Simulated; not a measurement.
All-electron atom: Hg+ in [Xe] 4f14 5d9.75 6s1 7s0.25 (fractional occupations, a model configuration).

Method: Dirac Kohn-Sham, PBEsol, spin-unpolarised, spherical densities, finite nucleus; open shells fill j = l - 1/2 first; Fermi nuclear charge, rms radius 5.4648 fm; computed with a radial shooting solver on a logarithmic mesh with Libxc functionals.

Energy parts (hartree):
| part | energy |
|---|---|
| total | -19651.4398 |
| kinetic | 22652.1760 |
| electron-nucleus | -49537.0757 |
| Hartree | 7601.3314 |
| exchange-correlation | -367.8715 |

Orbitals (lengths in bohr, moments of r in powers of bohr):
orbital  occ.  eigenvalue (hartree)       <r^4>
1s1/2       2             -3049.403   4.002e-07
2s1/2       2             -540.4031  0.00005796
2p1/2       2             -518.7244  0.00003432
2p3/2       4             -447.1916  0.00005388
3s1/2       2             -128.5347    0.002103
3p1/2       2             -118.7231    0.001828
3p3/2       4             -102.8806    0.002549
3d3/2       4             -86.55424    0.001684
3d5/2       6             -83.15822    0.001860
4s1/2       2             -28.56675     0.04690
4p1/2       2             -24.35361     0.04983
4p3/2       4             -20.52471     0.06877
4d3/2       4             -13.61912     0.08130
4d5/2       6             -12.90514     0.08959
5s1/2       2              -4.74408       1.210
4f5/2       6              -4.01550      0.1553
4f7/2       8              -3.86138      0.1646
5p1/2       2              -3.35090       1.705
5p3/2       4              -2.67640       2.521
5d3/2       4              -0.80643       10.22
5d5/2    5.75              -0.73618       12.18
6s1/2       1              -0.59001       72.02
6p1/2       0              -0.34390       197.3
6p3/2       0              -0.29408       313.5
7s1/2    0.25              -0.15960        3303
6d3/2       0              -0.11001        4315
6d5/2       0              -0.10828        4596

The highest occupied level is 7s1/2 at -4.343 eV. The configuration is held as typed, so some empty levels lie below it. The density falls to 0.001 e/bohr^3 at r = 3.86 bohr. The electron density at the nucleus is 2.321e+06 e/bohr^3.

The calculation behind this took 0.18 s of wall time on one thread of Arm Neoverse V2. The host was shared with other jobs.
